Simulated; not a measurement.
Reactions of ClFH$_{6}$N$_{2}$Si$_{2}$ (`N[SiH](F)[SiH](N)Cl`).

Computed with an electronic-structure code on PBE0-D4/def2-TZVP structures; ΔE is electronic, products minus reactants. CCSD(T)/CBS adds triple-zeta CCSD(T) − MP2 to the extrapolated MP2 energy (def2 sets, frozen cores). This one scheme is used for every species. Functionals use def2-TZVPP. For Br outer-core shells are correlated without core-valence functions, which leaves a few kJ/mol of doubt a bond. Scalar relativity is left out up to krypton. One conformer a species, not always the lowest.

```json
{"reaction": "`N[Si@H](Cl)[Si@@H](N)F` + `N[SiH](F)C[SiH3]` → `N[SiH]([SiH3])Cl` + `N[Si@H](F)C[Si@@H](N)F`", "ωB97X-V (kJ/mol)": "-25", "r2SCAN-D4 (kJ/mol)": "-27", "PBE-D4 (kJ/mol)": "-24", "CCSD/CBS(def2) (kJ/mol)": "-25", "CCSD(T)/CBS(def2) (kJ/mol)": "-25"}
{"reaction": "`N[Si@H](Cl)[Si@@H](N)F` + `NCSCO` → `N[Si@H](Cl)[Si@@H](N)O` + `NCSCF`", "ωB97X-V (kJ/mol)": "54", "r2SCAN-D4 (kJ/mol)": "56", "PBE-D4 (kJ/mol)": "55", "CCSD/CBS(def2) (kJ/mol)": "58", "CCSD(T)/CBS(def2) (kJ/mol)": "58"}
{"reaction": "`N[Si@H](Cl)[Si@@H](N)F` + `C=C[SiH](N)Cl` → `N[Si@H](Cl)/C=C\\[Si@@H](N)Cl` + `N[SiH2]F`", "ωB97X-V (kJ/mol)": "-11", "r2SCAN-D4 (kJ/mol)": "-11", "PBE-D4 (kJ/mol)": "-4", "CCSD/CBS(def2) (kJ/mol)": "-11", "CCSD(T)/CBS(def2) (kJ/mol)": "-13"}
{"reaction": "`N[Si@H](Cl)[Si@@H](N)F` + `BC` → `BC[SiH](N)Cl` + `N[SiH2]F`", "ωB97X-V (kJ/mol)": "-29", "r2SCAN-D4 (kJ/mol)": "-28", "PBE-D4 (kJ/mol)": "-17", "CCSD/CBS(def2) (kJ/mol)": "-34", "CCSD(T)/CBS(def2) (kJ/mol)": "-34"}
{"reaction": "`N[Si@H](Cl)[Si@@H](N)F` + `C[CH2][AlH2]` → `C[Si@H](N)[Si@@H](N)F` + `[AlH2][CH2]Cl`", "ωB97X-V (kJ/mol)": "129", "r2SCAN-D4 (kJ/mol)": "131", "PBE-D4 (kJ/mol)": "126", "CCSD/CBS(def2) (kJ/mol)": "131", "CCSD(T)/CBS(def2) (kJ/mol)": "130"}
{"reaction": "`N[Si@H](Cl)[Si@@H](N)F` + `N=CBO` → `N=C[SiH](N)F` + `N[SiH](Cl)BO`", "ωB97X-V (kJ/mol)": "38", "r2SCAN-D4 (kJ/mol)": "39", "PBE-D4 (kJ/mol)": "43", "CCSD/CBS(def2) (kJ/mol)": "36", "CCSD(T)/CBS(def2) (kJ/mol)": "37"}
{"reaction": "`N[Si@H](Cl)[Si@@H](N)F` + `N[SiH2]O[SiH](N)F` → `N[Si@H](F)[Si@@H](N)F` + `N[SiH2]O[SiH](N)Cl`", "ωB97X-V (kJ/mol)": "12", "r2SCAN-D4 (kJ/mol)": "14", "PBE-D4 (kJ/mol)": "13", "CCSD/CBS(def2) (kJ/mol)": "15", "CCSD(T)/CBS(def2) (kJ/mol)": "15"}
{"reaction": "`N[Si@H](Cl)[Si@@H](N)F` + `[SiH3]N[SiH2]Cl` → `N[Si@@H](Cl)[Si@@H](N)Cl` + `F[SiH2]N[SiH3]`", "ωB97X-V (kJ/mol)": "-9", "r2SCAN-D4 (kJ/mol)": "-11", "PBE-D4 (kJ/mol)": "-10", "CCSD/CBS(def2) (kJ/mol)": "-10", "CCSD(T)/CBS(def2) (kJ/mol)": "-11"}
{"reaction": "`N[Si@H](Cl)[Si@@H](N)F` + `N=CBr` → `N[SiH](Cl)Br` + `N=C[SiH](N)F`", "ωB97X-V (kJ/mol)": "-134", "r2SCAN-D4 (kJ/mol)": "-130", "PBE-D4 (kJ/mol)": "-112", "CCSD/CBS(def2) (kJ/mol)": "-147", "CCSD(T)/CBS(def2) (kJ/mol)": "-143"}
{"reaction": "`N[Si@H](Cl)[Si@@H](N)F` + `N[Si@@H](F)S[Si@@H](N)F` → `N[Si@H](F)S[Si@@H](N)Cl` + `N[Si@H](F)[Si@@H](N)F`", "ωB97X-V (kJ/mol)": "14", "r2SCAN-D4 (kJ/mol)": "15", "PBE-D4 (kJ/mol)": "13", "CCSD/CBS(def2) (kJ/mol)": "15", "CCSD(T)/CBS(def2) (kJ/mol)": "15"}
```

Largest T1 diagnostic: 0.014, for `N=CBO`.

Wall-clock times of runs on species here (5 to 16 atoms): PBE-D4/def2-TZVPP single point (28 runs), 1.4 to 38 s each on 2 to 4 threads, plus one NVIDIA H100 GPU for 11 of the runs; PBE0-D4/def2-TZVPP single point (28 runs), 1.3 to 37 s each on 2 to 4 threads, plus one NVIDIA H100 GPU for 11 of the runs; r2SCAN-D4/def2-TZVPP single point (28 runs), 1.9 to 55 s each on 2 to 4 threads, plus one NVIDIA H100 GPU for 11 of the runs; CCSD(T)/def2-TZVPP single point (28 runs), 2 s to 3.8 min each on 2 to 4 threads, plus one NVIDIA H100 GPU for 12 of the runs; PBE0-D4/def2-TZVP relaxation (28 runs), 10 s to 2.8 min each on 2 to 4 threads, plus one NVIDIA H100 GPU for 12 of the runs; PBE0-D4/def2-TZVP vibrational analysis (14 runs), 38 s to 3.4 min each on 2 to 4 threads, plus one NVIDIA H100 GPU for 3 of the runs. They ran on various AMD EPYC and Arm Neoverse processors (where recorded). Some hosts and some GPUs were shared, so the times are rough. The program was a development build.
